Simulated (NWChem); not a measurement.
|  | SMILES | formula | geometry optimised at |
|---|---|---|---|
| A | OB([SiH3])OC | CH7BO2Si | PBE0/def2-SVP |
| B | FC(F)=C=C(F)F | C3F4 | PBE-D3(BJ)/def2-SVP |
| C | [InH2][SH] | InH3S | PBE0/def2-SVP |
| D | COB([SiH3])Cl | CH6BClOSi | PBE-D3(BJ)/def2-SVP |

Question: Rank by dipole moment, lowest first, as NWChem gives it at KT2/def2-SVP; def2 core potentials past Kr. Flexible species stand in one conformer each, which need not be the lowest.

Answer: B (0.00 D), A (0.84 D), C (1.42 D), D (2.40 D)
